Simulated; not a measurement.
Relaxation of [RuCp(C6H5OH)]+ (C₁₁H₁₁ORu⁺) with RKS PBE-D4/def2-SVP.

```sh
$ dft run in.yaml --threads 4 --pin off --events-out ev --progress --plain --max-ram 9574MiB
```

```yaml
crystal:
  periodic: [false, false, false]
  atoms:
    - {symbol: Ru, position_ang: [0.083540, 0.147630, 0.183130]}
    - {symbol: C, position_ang: [0.860490, 1.044500, 2.070810]}
    - {symbol: C, position_ang: [1.194020, -0.339430, 2.038250]}
    - {symbol: C, position_ang: [-0.018890, -1.086080, 2.019200]}
    - {symbol: C, position_ang: [-1.101650, -0.161840, 2.035360]}
    - {symbol: C, position_ang: [-0.558780, 1.154610, 2.065610]}
    - {symbol: H, position_ang: [1.558050, 1.861600, 2.199950]}
    - {symbol: H, position_ang: [2.188180, -0.753450, 2.141890]}
    - {symbol: H, position_ang: [-0.099860, -2.161540, 2.109510]}
    - {symbol: H, position_ang: [-2.149350, -0.413430, 2.139860]}
    - {symbol: H, position_ang: [-1.123640, 2.068630, 2.193090]}
    - {symbol: C, position_ang: [-0.430540, -1.206750, -1.629380]}
    - {symbol: O, position_ang: [-0.843310, -2.470320, -1.734300]}
    - {symbol: C, position_ang: [0.972530, -0.974570, -1.561590]}
    - {symbol: C, position_ang: [1.481320, 0.341420, -1.563490]}
    - {symbol: C, position_ang: [0.598210, 1.446160, -1.580600]}
    - {symbol: C, position_ang: [-0.798040, 1.225090, -1.576420]}
    - {symbol: C, position_ang: [-1.312090, -0.093370, -1.585820]}
    - {symbol: H, position_ang: [-1.806790, -2.560680, -1.765940]}
    - {symbol: H, position_ang: [1.631100, -1.833860, -1.624030]}
    - {symbol: H, position_ang: [2.552830, 0.500290, -1.614720]}
    - {symbol: H, position_ang: [0.988190, 2.455650, -1.650150]}
    - {symbol: H, position_ang: [-1.481860, 2.064880, -1.642240]}
    - {symbol: H, position_ang: [-2.383650, -0.255140, -1.667980]}
basis:
  gaussian: {orbitals: def2-SVP}
total_charge: 1
hamiltonian: {xc: pbe, dispersion: d4}
scf: {lower_state_search: "off"}
output: {orbitals: {seedname: orbitals}}
relax: {f_tol: 0.03, max_steps: 70}
```

Hardware: 4 threads of Intel Xeon Platinum 8488C on a shared host. Wall time 52 s.

Positions (Å) and forces (eV/Å) at steps 1, 2, 3, 4, 7, 8, 9, 10, 11, 12, 13, 15 of 15:

```xyz
24
step=1 energy=-16186.2760 eV
Ru    0.084    0.148    0.183    0.014    0.049    0.115
C     0.860    1.044    2.071    0.027    0.067   -0.063
C     1.194   -0.339    2.038    0.097   -0.003   -0.045
C    -0.019   -1.086    2.019   -0.064   -0.121   -0.010
C    -1.102   -0.162    2.035   -0.063   -0.015    0.020
C    -0.559    1.155    2.066   -0.049    0.059   -0.025
H     1.558    1.862    2.200    0.379    0.447   -0.170
H     2.188   -0.753    2.142    0.549   -0.217   -0.183
H    -0.100   -2.162    2.110   -0.049   -0.571   -0.190
H    -2.149   -0.413    2.140   -0.553   -0.135   -0.194
H    -1.124    2.069    2.193   -0.304    0.502   -0.170
C    -0.431   -1.207   -1.629   -0.168   -0.125   -0.122
O    -0.843   -2.470   -1.734    0.566   -0.369    0.070
C     0.973   -0.975   -1.562   -0.232   -0.166    0.047
C     1.481    0.341   -1.563   -0.091    0.058   -0.078
C     0.598    1.446   -1.581    0.009   -0.038   -0.025
C    -0.798    1.225   -1.576    0.033   -0.022   -0.073
C    -1.312   -0.093   -1.586    0.087   -0.054    0.106
H    -1.807   -2.561   -1.766   -0.435    0.140    0.011
H     1.631   -1.834   -1.624    0.361   -0.425    0.202
H     2.553    0.500   -1.615    0.545    0.083    0.189
H     0.988    2.456   -1.650    0.199    0.507    0.210
H    -1.482    2.065   -1.642   -0.337    0.415    0.182
H    -2.384   -0.255   -1.668   -0.521   -0.067    0.195
24
step=2 energy=-16186.5297 eV
Ru    0.081    0.143    0.169    0.011   -0.019   -0.199
C     0.863    1.052    2.011    0.235    0.289   -0.122
C     1.201   -0.342    1.984    0.352   -0.123   -0.105
C    -0.021   -1.096    1.971   -0.047   -0.349   -0.070
C    -1.112   -0.166    1.987   -0.339   -0.066   -0.077
C    -0.567    1.161    2.010   -0.215    0.305   -0.090
H     1.576    1.892    2.011   -0.088   -0.107    0.052
H     2.219   -0.760    1.964   -0.106    0.041    0.053
H    -0.103   -2.193    1.941    0.004    0.098    0.045
H    -2.182   -0.422    1.966    0.121    0.024    0.053
H    -1.145    2.098    2.011    0.064   -0.111    0.050
C    -0.431   -1.214   -1.621   -0.126   -0.113    0.075
O    -0.843   -2.485   -1.667    0.210   -0.203   -0.012
C     0.978   -0.985   -1.532    0.104   -0.303    0.075
C     1.491    0.340   -1.534    0.383    0.101    0.208
C     0.605    1.455   -1.547    0.154    0.374    0.138
C    -0.801    1.233   -1.548   -0.247    0.339    0.197
C    -1.318   -0.095   -1.553   -0.285   -0.057    0.109
H    -1.814   -2.564   -1.683   -0.125    0.117   -0.009
H     1.647   -1.860   -1.463   -0.075    0.115   -0.059
H     2.580    0.501   -1.443   -0.167   -0.023   -0.077
H     1.004    2.483   -1.462   -0.081   -0.218   -0.098
H    -1.497    2.088   -1.472    0.111   -0.135   -0.080
H    -2.410   -0.260   -1.499    0.155    0.023   -0.059
24
step=3 energy=-16186.5508 eV
Ru    0.081    0.141    0.167    0.009    0.022   -0.023
C     0.863    1.055    1.996    0.038    0.049    0.000
C     1.204   -0.343    1.972    0.071   -0.020    0.004
C    -0.020   -1.101    1.962   -0.013   -0.064    0.015
C    -1.115   -0.170    1.978   -0.057   -0.010    0.023
C    -0.571    1.162    1.998   -0.049    0.044    0.008
H     1.573    1.893    2.017   -0.023   -0.028   -0.006
H     2.221   -0.760    1.973   -0.032    0.013   -0.003
H    -0.101   -2.197    1.953    0.001    0.031   -0.002
H    -2.183   -0.427    1.981    0.035    0.006   -0.005
H    -1.149    2.096    2.021    0.017   -0.031   -0.008
C    -0.433   -1.217   -1.607   -0.033    0.057   -0.038
O    -0.844   -2.489   -1.666    0.086   -0.141    0.016
C     0.980   -0.989   -1.521   -0.014   -0.057   -0.011
C     1.496    0.341   -1.515    0.061    0.017   -0.011
C     0.608    1.459   -1.531    0.026    0.053   -0.021
C    -0.802    1.239   -1.529   -0.037    0.064   -0.015
C    -1.321   -0.093   -1.540   -0.028   -0.021    0.006
H    -1.817   -2.559   -1.689   -0.042    0.081   -0.001
H     1.649   -1.862   -1.478   -0.017    0.037    0.010
H     2.584    0.502   -1.456   -0.051   -0.007    0.015
H     1.007    2.485   -1.485   -0.022   -0.061    0.022
H    -1.497    2.093   -1.487    0.034   -0.042    0.015
H    -2.411   -0.258   -1.512    0.039    0.008    0.010
24
step=4 energy=-16186.5522 eV
Ru    0.081    0.140    0.165    0.002    0.003   -0.017
C     0.862    1.057    1.991   -0.004    0.000    0.000
C     1.206   -0.341    1.969    0.002    0.005    0.006
C    -0.019   -1.102    1.961    0.000    0.005    0.012
C    -1.115   -0.171    1.977    0.008   -0.001    0.013
C    -0.574    1.162    1.994   -0.005   -0.008    0.005
H     1.570    1.896    2.010   -0.001   -0.001   -0.002
H     2.222   -0.756    1.970   -0.003    0.001   -0.002
H    -0.098   -2.196    1.953   -0.001    0.003   -0.002
H    -2.182   -0.431    1.980    0.003   -0.001   -0.003
H    -1.153    2.094    2.015    0.001   -0.003   -0.002
C    -0.433   -1.218   -1.611   -0.017    0.045   -0.005
O    -0.845   -2.490   -1.664    0.034   -0.091    0.002
C     0.979   -0.990   -1.523   -0.017   -0.007   -0.007
C     1.497    0.340   -1.515    0.004    0.001    0.002
C     0.610    1.459   -1.531    0.000   -0.004    0.001
C    -0.801    1.240   -1.529    0.001    0.011   -0.002
C    -1.321   -0.093   -1.540    0.006   -0.006    0.002
H    -1.820   -2.553   -1.688   -0.013    0.054   -0.002
H     1.647   -1.863   -1.475    0.003    0.007    0.001
H     2.583    0.499   -1.448   -0.006   -0.001    0.001
H     1.009    2.482   -1.474   -0.001   -0.006    0.001
H    -1.494    2.093   -1.479    0.004   -0.005    0.001
H    -2.409   -0.257   -1.507    0.003    0.003    0.000
24
step=7 energy=-16186.5539 eV
Ru    0.082    0.133    0.165    0.008    0.026    0.010
C     0.829    1.087    1.986    0.012    0.004    0.001
C     1.224   -0.297    1.973    0.019   -0.015   -0.001
C     0.029   -1.103    1.973   -0.016   -0.007   -0.011
C    -1.101   -0.214    1.983   -0.020   -0.003    0.000
C    -0.610    1.139    1.989   -0.003    0.011    0.007
H     1.506    1.951    2.001   -0.019   -0.014   -0.006
H     2.255   -0.675    1.977   -0.018    0.012   -0.001
H    -0.012   -2.200    1.969    0.006    0.020    0.004
H    -2.158   -0.513    1.986    0.023    0.000    0.001
H    -1.223    2.050    2.006    0.006   -0.025   -0.006
C    -0.454   -1.213   -1.616   -0.036   -0.048   -0.006
O    -0.899   -2.476   -1.675   -0.001    0.078    0.006
C     0.961   -1.013   -1.525    0.007   -0.031    0.008
C     1.505    0.307   -1.510    0.019    0.013   -0.006
C     0.639    1.443   -1.525    0.013    0.022   -0.014
C    -0.776    1.251   -1.528   -0.025    0.014   -0.004
C    -1.320   -0.072   -1.544    0.008    0.009    0.011
H    -1.876   -2.494   -1.710    0.025   -0.034    0.002
H     1.614   -1.897   -1.477   -0.010    0.005   -0.004
H     2.594    0.445   -1.442   -0.019   -0.005    0.004
H     1.057    2.459   -1.467   -0.005   -0.025    0.007
H    -1.454    2.116   -1.479    0.017   -0.009    0.003
H    -2.412   -0.214   -1.511    0.009    0.003   -0.003
24
step=8 energy=-16186.5545 eV
Ru    0.085    0.135    0.166   -0.012   -0.036    0.019
C     0.803    1.108    1.985    0.002   -0.009   -0.002
C     1.236   -0.267    1.975   -0.003   -0.002   -0.004
C     0.063   -1.105    1.975   -0.015    0.024   -0.009
C    -1.092   -0.247    1.982    0.008    0.011   -0.002
C    -0.638    1.120    1.987    0.012   -0.001    0.000
H     1.458    1.990    1.999   -0.035   -0.035    0.000
H     2.278   -0.617    1.980   -0.043    0.020   -0.001
H     0.051   -2.203    1.972    0.007    0.044   -0.002
H    -2.141   -0.575    1.986    0.048    0.008   -0.002
H    -1.275    2.014    2.002    0.020   -0.045   -0.002
C    -0.471   -1.207   -1.615   -0.029   -0.053   -0.017
O    -0.935   -2.464   -1.673   -0.034    0.125    0.009
C     0.947   -1.029   -1.523    0.010   -0.015    0.005
C     1.510    0.283   -1.509    0.017    0.015   -0.002
C     0.662    1.433   -1.526    0.013    0.023   -0.006
C    -0.756    1.262   -1.530   -0.017    0.013   -0.002
C    -1.320   -0.053   -1.544    0.010    0.007    0.006
H    -1.913   -2.462   -1.713    0.050   -0.056    0.004
H     1.588   -1.922   -1.476   -0.018    0.011    0.002
H     2.602    0.405   -1.440   -0.026   -0.005    0.001
H     1.095    2.442   -1.468   -0.009   -0.031    0.002
H    -1.421    2.137   -1.481    0.021   -0.016    0.001
H    -2.414   -0.179   -1.514    0.021    0.004    0.002
24
step=9 energy=-16186.5554 eV
Ru    0.085    0.134    0.166    0.006   -0.003    0.011
C     0.791    1.117    1.984   -0.013   -0.021   -0.004
C     1.242   -0.252    1.974   -0.022    0.003   -0.001
C     0.079   -1.105    1.975   -0.010    0.028   -0.008
C    -1.087   -0.263    1.982    0.022    0.009    0.000
C    -0.650    1.110    1.986    0.018   -0.016   -0.003
H     1.433    2.009    1.998   -0.032   -0.036   -0.002
H     2.288   -0.588    1.980   -0.044    0.018    0.000
H     0.082   -2.204    1.972    0.004    0.046   -0.001
H    -2.132   -0.604    1.985    0.048    0.011    0.001
H    -1.300    1.996    2.000    0.024   -0.042   -0.002
C    -0.480   -1.203   -1.615   -0.021   -0.042   -0.005
O    -0.952   -2.457   -1.672   -0.043    0.099    0.002
C     0.940   -1.036   -1.523    0.005   -0.008    0.006
C     1.513    0.272   -1.508    0.006    0.005   -0.002
C     0.673    1.428   -1.525    0.006    0.009   -0.003
C    -0.746    1.268   -1.530   -0.008    0.005    0.000
C    -1.320   -0.042   -1.545    0.005    0.003    0.003
H    -1.930   -2.453   -1.710    0.057   -0.038    0.004
H     1.573   -1.934   -1.474   -0.015    0.011    0.000
H     2.605    0.385   -1.438   -0.022   -0.004    0.001
H     1.115    2.434   -1.467   -0.008   -0.024    0.002
H    -1.404    2.149   -1.481    0.017   -0.015    0.001
H    -2.415   -0.160   -1.514    0.019    0.003   -0.001
24
step=10 energy=-16186.5568 eV
Ru    0.089    0.134    0.165   -0.035   -0.007    0.011
C     0.757    1.141    1.984   -0.028   -0.038   -0.007
C     1.255   -0.213    1.976   -0.043    0.018   -0.008
C     0.120   -1.105    1.974    0.007    0.057    0.009
C    -1.074   -0.303    1.980    0.050    0.010   -0.010
C    -0.684    1.085    1.983    0.030   -0.044   -0.007
H     1.368    2.054    1.997   -0.023   -0.038    0.003
H     2.312   -0.513    1.983   -0.041    0.012    0.001
H     0.162   -2.203    1.970   -0.002    0.045    0.001
H    -2.105   -0.682    1.983    0.041    0.017   -0.003
H    -1.365    1.947    1.994    0.030   -0.035    0.001
C    -0.504   -1.193   -1.615    0.013    0.000   -0.001
O    -0.994   -2.438   -1.668   -0.046    0.021   -0.003
C     0.920   -1.053   -1.522   -0.006    0.019    0.003
C     1.519    0.243   -1.509   -0.015   -0.011    0.008
C     0.703    1.415   -1.527   -0.008   -0.016    0.012
C    -0.720    1.284   -1.531    0.020   -0.017    0.004
C    -1.320   -0.015   -1.545    0.012    0.001   -0.006
H    -1.972   -2.430   -1.703    0.049    0.008    0.003
H     1.533   -1.965   -1.471   -0.006    0.009   -0.002
H     2.613    0.334   -1.436   -0.008   -0.001   -0.005
H     1.164    2.411   -1.465   -0.003   -0.004   -0.006
H    -1.359    2.178   -1.482    0.002   -0.008   -0.001
H    -2.417   -0.111   -1.514    0.010    0.002    0.003
24
step=11 energy=-16186.5574 eV
Ru    0.085    0.131    0.165    0.063    0.018    0.013
C     0.739    1.153    1.981   -0.031   -0.028   -0.003
C     1.262   -0.190    1.974   -0.049    0.010    0.008
C     0.145   -1.103    1.978    0.001    0.031   -0.008
C    -1.064   -0.325    1.982    0.030    0.001    0.000
C    -0.701    1.070    1.983    0.014   -0.023   -0.011
H     1.332    2.078    1.994   -0.027   -0.044   -0.005
H     2.325   -0.470    1.981   -0.049    0.012   -0.004
H     0.208   -2.201    1.977   -0.003    0.051   -0.002
H    -2.089   -0.723    1.986    0.050    0.020    0.006
H    -1.398    1.919    1.995    0.036   -0.039    0.000
C    -0.516   -1.187   -1.618    0.002    0.001    0.010
O    -1.020   -2.427   -1.672   -0.012    0.003   -0.005
C     0.909   -1.064   -1.520   -0.015    0.009   -0.003
C     1.522    0.226   -1.504   -0.021   -0.009   -0.005
C     0.718    1.407   -1.524   -0.011   -0.015   -0.002
C    -0.706    1.291   -1.532    0.005   -0.010    0.002
C    -1.320   -0.002   -1.549    0.001    0.003    0.004
H    -1.997   -2.410   -1.708    0.024    0.016    0.000
H     1.512   -1.982   -1.469   -0.007    0.012    0.001
H     2.617    0.305   -1.431   -0.013   -0.001    0.005
H     1.190    2.398   -1.464   -0.006   -0.010    0.004
H    -1.335    2.192   -1.485    0.006   -0.011   -0.001
H    -2.418   -0.086   -1.520    0.013    0.001   -0.006
24
step=12 energy=-16186.5581 eV
Ru    0.091    0.129    0.165   -0.022    0.035    0.011
C     0.718    1.167    1.980   -0.017   -0.024   -0.004
C     1.268   -0.166    1.979   -0.028    0.001    0.003
C     0.170   -1.101    1.982    0.000    0.025   -0.011
C    -1.055   -0.347    1.980    0.031    0.001    0.005
C    -0.719    1.054    1.978    0.022   -0.022   -0.002
H     1.293    2.103    1.993   -0.027   -0.043   -0.004
H     2.336   -0.425    1.988   -0.050    0.012    0.002
H     0.254   -2.197    1.983   -0.004    0.051    0.000
H    -2.071   -0.766    1.984    0.049    0.019    0.000
H    -1.433    1.890    1.988    0.034   -0.039   -0.006
C    -0.528   -1.182   -1.618   -0.001    0.000    0.002
O    -1.047   -2.416   -1.675    0.024    0.003    0.002
C     0.898   -1.075   -1.521   -0.009   -0.008    0.004
C     1.525    0.208   -1.505    0.000    0.000    0.003
C     0.734    1.398   -1.523    0.001   -0.005   -0.003
C    -0.691    1.297   -1.530    0.001   -0.006   -0.003
C    -1.319    0.012   -1.548    0.013    0.005    0.001
H    -2.023   -2.386   -1.710   -0.008    0.011   -0.001
H     1.491   -2.000   -1.471   -0.009    0.016   -0.004
H     2.621    0.275   -1.432   -0.019   -0.001   -0.002
H     1.217    2.385   -1.462   -0.008   -0.018    0.003
H    -1.311    2.205   -1.482    0.011   -0.014    0.003
H    -2.418   -0.060   -1.519    0.016    0.001    0.001
24
step=13 energy=-16186.5586 eV
Ru    0.090    0.131    0.165   -0.001   -0.045    0.006
C     0.700    1.177    1.980   -0.014   -0.027   -0.003
C     1.273   -0.146    1.979   -0.031    0.008   -0.007
C     0.192   -1.100    1.981   -0.011    0.050    0.004
C    -1.045   -0.368    1.981    0.031    0.013   -0.005
C    -0.735    1.040    1.977    0.024   -0.021    0.001
H     1.259    2.123    1.991   -0.019   -0.030    0.003
H     2.345   -0.386    1.990   -0.034    0.009   -0.002
H     0.295   -2.194    1.981   -0.002    0.035   -0.001
H    -2.053   -0.804    1.986    0.034    0.012   -0.003
H    -1.462    1.863    1.986    0.021   -0.029    0.003
C    -0.539   -1.178   -1.618   -0.004    0.005   -0.005
O    -1.070   -2.406   -1.675    0.031    0.013    0.007
C     0.888   -1.084   -1.518   -0.011   -0.002   -0.003
C     1.528    0.192   -1.503    0.002    0.011    0.005
C     0.748    1.390   -1.524    0.003    0.004    0.006
C    -0.678    1.303   -1.533   -0.005    0.005    0.005
C    -1.318    0.024   -1.550    0.011    0.006    0.005
H    -2.046   -2.363   -1.711   -0.019    0.000   -0.002
H     1.472   -2.014   -1.468   -0.008    0.013    0.002
H     2.624    0.249   -1.429   -0.017   -0.001   -0.003
H     1.240    2.372   -1.461   -0.006   -0.017   -0.006
H    -1.290    2.216   -1.485    0.011   -0.013   -0.005
H    -2.418   -0.038   -1.522    0.014    0.001    0.000
24
step=15 energy=-16186.5592 eV
Ru    0.092    0.128    0.165   -0.007   -0.002    0.002
C     0.674    1.192    1.978   -0.013   -0.022    0.000
C     1.280   -0.115    1.981   -0.027    0.004    0.003
C     0.223   -1.096    1.985   -0.004    0.022   -0.005
C    -1.032   -0.396    1.980    0.028    0.014    0.002
C    -0.757    1.018    1.974    0.021   -0.016   -0.002
H     1.208    2.151    1.989   -0.001    0.002    0.000
H     2.356   -0.328    1.992    0.000    0.000    0.001
H     0.354   -2.185    1.988    0.001   -0.001   -0.002
H    -2.027   -0.858    1.985    0.001   -0.001    0.001
H    -1.504    1.821    1.982   -0.002    0.000   -0.001
C    -0.555   -1.171   -1.618    0.002    0.004    0.000
O    -1.103   -2.392   -1.675   -0.012    0.018    0.001
C     0.873   -1.097   -1.518    0.000    0.008    0.002
C     1.531    0.170   -1.502   -0.008    0.001   -0.002
C     0.768    1.379   -1.523   -0.003   -0.009    0.000
C    -0.658    1.312   -1.533    0.007   -0.008   -0.001
C    -1.317    0.042   -1.551    0.006   -0.003   -0.002
H    -2.078   -2.333   -1.713    0.008   -0.011    0.000
H     1.444   -2.035   -1.468    0.000   -0.001    0.001
H     2.627    0.211   -1.427    0.001   -0.001    0.000
H     1.274    2.353   -1.462    0.001    0.002    0.001
H    -1.257    2.233   -1.486    0.000    0.001    0.001
H    -2.417   -0.004   -1.524    0.000    0.000    0.001
```

In the def2 sets Ru takes a core potential; there is no spin–orbit coupling.
